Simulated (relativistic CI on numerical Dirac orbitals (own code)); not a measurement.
**Forbidden transitions in Bh⁹⁹⁺**

Calculated at this level of theory: Dirac-Coulomb-Breit CI, orbitals from a KLI potential per configuration, a model potential for QED, unscaled Slater integrals (own radial code, finite nucleus).

Configurations in the expansion (outside the closed core 1s2): 2s2.2p4, 2s.2p5, 2p6, 2s2.2p3.3s, 2s2.2p3.3p, 2s2.2p3.3d, 2p5.3s, 2p5.3p, 2s.2p4.3s, 2p5.3d, 2s.2p4.3p, 2s2.2p3.4s, 2s2.2p3.4p, 2s.2p4.3d, 2s2.2p3.4d, 2s2.2p2.3s2. Levels of other configurations are missing.

| λ vac (Å) | Lower | Upper | Type | A (s⁻¹) | gf | Branching (%) |
| --- | --- | --- | --- | --- | --- | --- |
| 0.4311 | 2s2.2p4 3P_2 [1] | 2s2.2p3.3p 3F_4 [70] | E2 | 1.31e+13 | 3.29e-03 | 12.7 |
| 0.4312 | 2s2.2p4 3P_2 [1] | 2s2.2p3.3p 3P_2 [69] | E2 | 4.71e+12 | 6.56e-04 | 4.7 |
| 0.4313 | 2s2.2p4 3P_2 [1] | 2s2.2p3.3p 5P_3 [67] | E2 | 6.12e+12 | 1.19e-03 | 6.0 |
| 0.4546 | 2s2.2p4 3P_2 [1] | 2s2.2p3.4p 3P_1 [56] | E2 | 4.43e+12 | 4.12e-04 | 2.6 |
| 0.4547 | 2s2.2p4 3P_2 [1] | 2s2.2p3.4p 3D_3 [55] | E2 | 4.44e+12 | 9.64e-04 | 2.4 |
| 0.5953 | 2s2.2p4 3P_2 [1] | 2s2.2p3.3d 3F°_4 [23] | M2 | 1.49e+12 | 7.15e-04 | 51.9 |
| 0.6127 | 2s2.2p4 3P_2 [1] | 2s2.2p3.3p 3P_0 [18] | E2 | 2.62e+13 | 1.47e-03 | 21.9 |
| 0.6157 | 2s2.2p4 3P_2 [1] | 2s2.2p3.3p 3P_1 [16] | E2 | 1.02e+13 | 1.74e-03 | 10.9 |
| 0.6157 | 2s2.2p4 3P_2 [1] | 2s2.2p3.3p 3D_3 [15] | E2 | 1.03e+13 | 4.08e-03 | 10.9 |
| 0.6157 | 2s2.2p4 3P_1 [3] | 2s2.2p3.3p 3P_2 [69] | E2 | 4.15e+12 | 1.18e-03 | 4.1 |
| 0.6158 | 2s2.2p4 1D_2 [4] | 2s2.2p3.3p 3F_4 [70] | E2 | 5.10e+12 | 2.61e-03 | 5.0 |
| 0.6158 | 2s2.2p4 3P_1 [3] | 2s2.2p3.3p 5P_3 [67] | E2 | 2.72e+12 | 1.08e-03 | 2.7 |
| 0.6175 | 2s2.2p4 1S_0 [2] | 2s2.2p3.3p 3P_2 [17] | E2 | 5.19e+12 | 1.48e-03 | 5.5 |
| 0.6988 | 2s2.2p4 3P_1 [3] | 2s2.2p3.3p 3D_1 [41] | E2 | 5.55e+12 | 1.22e-03 | 34.4 |
| 0.6994 | 2s2.2p4 1D_2 [4] | 2s2.2p3.3p 3P_2 [40] | E2 | 7.58e+12 | 2.78e-03 | 24.2 |
| 0.7027 | 2s2.2p4 3P_2 [1] | 2s2.2p3.3p 3P_1 [11] | E2 | 1.09e+13 | 2.42e-03 | 75.6 |
| 0.7028 | 2s2.2p4 3P_2 [1] | 2s2.2p3.3p 3D_2 [10] | E2 | 1.52e+13 | 5.63e-03 | 72.5 |
| 0.7034 | 2s2.2p4 3P_1 [3] | 2s2.2p3.3p 3F_2 [36] | E2 | 8.06e+12 | 2.99e-03 | 7.2 |
| 0.7035 | 2s2.2p4 1D_2 [4] | 2s2.2p3.3p 3F_3 [39] | E2 | 1.29e+13 | 6.71e-03 | 75.3 |
| 0.7072 | 2s2.2p4 1S_0 [2] | 2s2.2p3.3p 3D_2 [10] | E2 | 4.23e+12 | 1.59e-03 | 20.2 |

Terms are leading LS components. Brackets give the number of a level in order of energy, since labels repeat. The list gives strong lines, with weight on those to low levels, among the lowest 195 of 307 levels, so that lines to higher ones, which can be the strongest, are missing. Levels whose partners in the same complex of configurations lie outside the list can be far off, and so can their lines. Rates are taken at the computed energies, electric ones in the length gauge.

At this charge energies of transitions that change n are usually good to better than 1 %, and those within a shell (Δn = 0) to a few per cent.

LS names give the leading component of a level, which can be under half, so a name can repeat, a term be missing and a line seem to break the LS rules.

The run behind this needed 0.93 s of wall time on one thread (processor not recorded).
